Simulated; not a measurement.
Reactions of `C[S][Cd][SH]`.

Isolated molecules relaxed with PBE0-D4/def2-TZVP; ΔE leaves out vibrations. CCSD(T)/CBS adds triple-zeta CCSD(T) − MP2 to the extrapolated MP2 energy (def2 sets, frozen cores). This one scheme is used for every species, atoms too. For atomizations the MP2-based limit and the directly extrapolated one differ by several kJ/mol either way, and by 10 to 25 for some Ge, Se and Sn compounds, so smaller differences from it don't rank the levels. Open shells (•) are unrestricted, without spin–orbit coupling. Spin–orbit coupling would lower the free atoms: a little for C, S. Elements past krypton have def2 core potentials. For Cd, Ge outer-core shells are correlated without core-valence functions, so the limit isn't a true one: a few kJ/mol of doubt a bond, and 10 to 20 or more in all where bonds break to atoms. Scalar relativity is left out up to krypton. One conformer a species, not always the lowest.

**Question.** Order these by ΔE at CCSD(T)/CBS, lowest first. (Estimate.)
A. `C[S][Cd][SH]` → C• + Cd (atom) + 4 H• + 2 S•
B. `C[S][Cd][SH]` + H–F → `C[S][Cd][F]` + H₂S
C. `C[S][Cd][SH]` + NH₃ → `[NH2][Cd][SH]` + CH₃SH
D. `C[S][Cd][SH]` + `C[S][Ge][NH2]` → `C[S][Cd][S]C` + `[NH2][Ge][SH]`
E. `C[S][Cd][SH]` + H–F → `[F][Cd][SH]` + CH₃SH
F. `C[S][Cd][SH]` + `C=C(N)N` → `C[S][Cd][NH2]` + `C=C(N)S`
G. `C[S][Cd][SH]` + HCl → `C[S][Cd][Cl]` + H₂S
H. `C[S][Cd][SH]` + H₂S → `[SH][Cd][SH]` + CH₃SH

**Answer.** G (-7.3 kcal/mol), H (-3.0 kcal/mol), D (+2.8 kcal/mol), E (+10.8 kcal/mol), B (+13.4 kcal/mol), C (+21.9 kcal/mol), F (+26.9 kcal/mol), A (+563.1 kcal/mol).

Largest T1 diagnostic: 0.016, for `[F][Cd][SH]`.

Wall times of runs on species here (2 to 11 atoms): PBE0-D4/def2-TZVP relaxation (17 runs), 0.6 to 96 s each on 2 to 4 threads, plus one NVIDIA H100 GPU for 2 of the runs; PBE0-D4/def2-TZVP vibrational analysis (15 runs), 1.2 s to 3.4 min each on 2 to 4 threads. They ran on various AMD EPYC, Arm Neoverse and Intel Xeon processors (where recorded). Some hosts and some GPUs were shared, and the program was a development build.
